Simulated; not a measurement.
Starting geometry of a relaxation: Cl4HSi2 (intended: SMILES Cl[SiH][Si](Cl)(Cl)Cl), torsions set: Cl1-Si2-Si3-Cl4 = -60 deg.

```xyz
7

Cl     2.5452    -1.2510    -0.1057
Si     1.2309     0.1263    -0.7723
Si    -0.8850    -0.0853     0.1052
Cl    -1.9464    -1.8012    -0.1858
Cl    -2.0774     1.4154    -0.5773
Cl    -0.7194     0.1561     2.1191
H      1.8523     1.4397    -0.5831
```
Charge 0, spin multiplicity 2.

Calculation: PBE0/def2-TZVP, unrestricted as run.

After 12 energy evaluations the energy has fallen by 2.78 kcal/mol and the intended bonds are there. The end point (C1): minimum. The set torsions now read -63°.

Final geometry:
```xyz
7

Cl     2.4681    -1.3221    -0.1045
Si     1.2000     0.1118    -0.8409
Si    -0.8874    -0.0361     0.1883
Cl    -1.7484    -1.8319    -0.2420
Cl    -2.0445     1.4636    -0.5757
Cl    -0.8134     0.1664     2.2185
H      1.8258     1.4482    -0.6435
```

At the end point <S²> = 0.75. Bonds are judged by distance (1.2 times the sum of covalent radii, 1.32 for bridging hydrogen, 1.5 where pieces are held stiffly; atoms across a flat four-ring of two O, N, S or halogen bridges, and doubly bridged s-block atoms, are not joined).
